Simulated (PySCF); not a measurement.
A GIAO shielding run with PySCF 2.14.0 with density-fitted response routines (density fitting, scalar relativity only through the core potential, gas phase) on W(CNH)(CO)5 (SMILES [NH+]#[C-]->[W](<-[C-]#[O+])(<-[C-]#[O+])(<-[C-]#[O+])(<-[C-]#[O+])<-[C-]#[O+]):

```
$ OMP_NUM_THREADS=1 python probes_run.py task.json out

{"job": {"kind": "nmr", "xc": "PBE0", "basis": {"default": "pcSseg-1", "W": "def2-TZVP"}}, "charge": 0, "multiplicity": 1}
W     -0.002568    -0.002381    -0.320334
C     -0.001726    -0.008404     1.790097
N     -0.001673    -0.012681     2.963198
H      0.001558    -0.016524     3.964206
C      0.000409     0.002815    -2.377462
O      0.003076     0.005338    -3.522750
C      2.064660    -0.014896    -0.304592
O      3.208653    -0.020577    -0.293260
C     -2.070318     0.011363    -0.313191
O     -3.214270     0.018805    -0.306673
C      0.012188     2.065596    -0.304443
O      0.020492     3.209511    -0.295579
C     -0.016335    -2.068855    -0.319236
O     -0.023585    -3.212922    -0.316761
```

Hardware: 1 thread of an AMD EPYC, shared host. The job also computes population analyses, field gradients.

(1) How large is the calculation?

(2) How long does it take, and how much memory does it need?

(3) And these other runs on the same molecule and hardware: GIAO shielding at KT2/pcSseg-1 (def2-TZVP on W)?

## Answers

(1) 98 electrons, 249 basis functions and 1304 auxiliary functions.

(2) 3.1 min of wall time, with 14 SCF cycles and 5 response iterations; peak memory 1.5 GiB. Times on a shared host scatter by some tens of per cent.

(3) KT2/pcSseg-1 (def2-TZVP on W): 249 functions, 3 min.
